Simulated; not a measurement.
Two structures of CH6BrFSi, closed shell, reached by relaxing down either side of one saddle point (PBE0-D4/def2-TZVP). Energies are electronic, without zero-point energy. Basis: def2-TZVPP and def2-QZVPP; cores frozen in the correlated methods. Filled d shells of the heavier atoms are correlated. The def2 sets are not built for correlating such inner shells, so the correlated values are less sure here. Extrapolation: Hartree–Fock as exp(−7.88 √X), correlation as X^−2.97. First:

Si1  (-0.659, -0.862, -0.312)
Br2  (1.421, -1.684, -0.595)
H3  (-1.461, -1.450, -1.410)
H4  (-1.124, -1.380, 0.995)
C5  (-0.596, 0.988, -0.371)
H6  (2.104, -0.198, 1.101)
F7  (2.086, 0.488, 1.732)
H8  (-1.604, 1.393, -0.236)
H9  (0.044, 1.372, 0.426)
H10  (-0.209, 1.334, -1.331)
(Å)

Second:

| atom | x (Å) | y (Å) | z (Å) |
| --- | --- | --- | --- |
| Si1 | -0.8563 | -0.5904 | 0.5956 |
| Br2 | 3.3466 | -0.0822 | -0.7885 |
| H3 | -1.8229 | -1.5321 | -0.0199 |
| H4 | -1.2735 | -0.2622 | 1.9805 |
| C5 | -0.6018 | 0.9242 | -0.4357 |
| H6 | 2.3272 | -0.7999 | -0.0951 |
| F7 | 0.5472 | -1.3851 | 0.7145 |
| H8 | -1.5434 | 1.4738 | -0.5247 |
| H9 | 0.1392 | 1.5887 | 0.0143 |
| H10 | -0.2624 | 0.6652 | -1.4410 |

(1) Which bonds change from the first to the second?

(2) Give the saddle point's structure and its height above each. (To be estimated.)

The T1 diagnostic stays at or below 0.010.

Results:

(1) CH₅BrSi ([CH3][SiH2][Br]) + HF → CH₅FSi ([CH3][SiH2][F]) + HBr; bonds formed: Si1–F7, Br2–H6; bonds broken: Si1–Br2, H6–F7.

(2) By the calculation: 1.325 eV above the first and 1.631 eV above the second (CCSD(T) at an estimated basis limit (MP2 extrapolated from triple and quadruple zeta, plus CCSD(T) − MP2 in triple zeta)).
Si1  (-0.368, -0.633, 0.178)
Br2  (1.908, -1.061, -1.073)
H3  (-0.865, -1.718, -0.697)
H4  (-1.133, -0.823, 1.439)
C5  (-0.584, 1.102, -0.429)
H6  (1.829, -0.706, 0.735)
F7  (1.127, -0.540, 1.466)
H8  (-1.636, 1.383, -0.314)
H9  (0.015, 1.792, 0.169)
H10  (-0.292, 1.203, -1.474)
(Å)

Labels in which every atom is bracketed show which atoms are joined, not bond orders.

For scale, one of the runs: CCSD(T)/def2-TZVPP, 236 basis functions, launched by `dft run in.yaml --threads 8 --pin off --events-out ev --progress --plain --max-ram 19148MiB`. The run took 82 s on 8 CPU threads of an Arm Neoverse V2 (shared host), with 4.4 GiB of host memory at its peak.
